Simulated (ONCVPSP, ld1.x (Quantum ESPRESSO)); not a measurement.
**Pseudopotentials across the periodic table**

Generated with ld1.x 7.5 (TM, RRKJ, ultrasoft, PAW), atompaw 4.2 or ONCVPSP 4.0.1. The cutoff is in Ry: for ld1.x and atompaw files where the sum of valence levels is converged to 10 mRy in a Bessel basis, for ONCV files where the hardest occupied wave has 1 mHa per electron of residual kinetic energy. The error is the largest all-electron minus pseudo excitation energy over each file’s own four to seven test configurations (ionisations up to +4, promotions, holes and added fractions of an electron), all of which were solved. The labels leave out finer settings (local radius, basis sizes, second energies), which also bear on the numbers. Spin-polarised tests are not counted. The rows are a selection from randomly drawn settings: files with unsolved tests, undetermined cutoffs or missed reference levels are left out.

A true bound ghost makes a file unfit for plane-wave use even where its test errors are small: the radial tests pick states by their node count and pass the ghost by.

```csv
element,potential,cutoff (Ry),largest error (meV),bound ghosts
F,"RRKJ, LDA (PZ), non-relativistic, rc 0.60/1.25/1.35 (spd), local s, core correction yes, reference 2s2 2p5",180,+615,none
Si,"TM, PBE, scalar-relativistic, rc 1.85/2.40/2.25 (spd), local p, core correction yes, reference 3s2 3p2",15,+30,none
Cl,"ONCV, LDA (Perdew-Zunger), scalar-relativistic, rc 0.80/0.80/0.65 (spd), local smoothed, core correction yes, reference 2s2 2p6 3s1.5 3p5.5, qcut 12.3/13.5/13.9, projectors 2/3/2",526,+6.6,none
Zn,"ONCV, LDA (Perdew-Wang 92), scalar-relativistic, rc 1.70/0.70/1.35 (spd), local smoothed, core correction yes, reference 3p6 3d10 4s2, qcut 3.8/10/11.7, projectors 2/3/2",250,+82,"s, p"
Zr,"TM, LDA (PZ), scalar-relativistic, rc 2.65/3.65/1.85 (spd), local smoothed, core correction no, reference 4d2 5s2 5p0",30,+292,none
Sn,"ONCV, LDA (Perdew-Zunger), scalar-relativistic, rc 1.10/1.15/1.10 (spd), local d, core correction yes, reference 4s2 4p6 4d10 5s1.5 5p2.5, qcut 10.2/10.6/13.5, projectors 2/2/0",97,-61,none
Ba,"TM semilocal, PBE, scalar-relativistic, rc 4.05/4.20/3.75 (spd), local d, core correction yes, reference 5d0 6s1 6p0",6,-25,none
Ce,"ONCV, LDA (Perdew-Wang 92), scalar-relativistic, rc 2.75/2.65/2.90/0.95 (spdf), local smoothed, core correction yes, reference 4f1 5s2 5p6 5d1 6s1.75 6p0.25, qcut 4.5/6/2.9/21, projectors 2/2/2/3",304,-6.6,"s, p, d"
Fr,"ONCV, PBEsol, scalar-relativistic, rc 2.70/3.95/4.30 (spd), local smoothed, core correction yes, reference 6s2 6p6 7p1, qcut 4.3/3.8/1.9, projectors 3/2/2",13,-52,none
```

(1) Fill in the row for Ar: PAW, PBE, non-relativistic, rc 1.25/1.35/1.40 (spd), local d, core correction yes, reference 3s2 3p6.

Results:

(1) cutoff 35 Ry, largest error -56 meV, bound ghosts: none.

Timing: 10 timed runs behind this needed 1.1 to 13 s of wall time each (median 4.5 s), on one thread (processor not recorded).
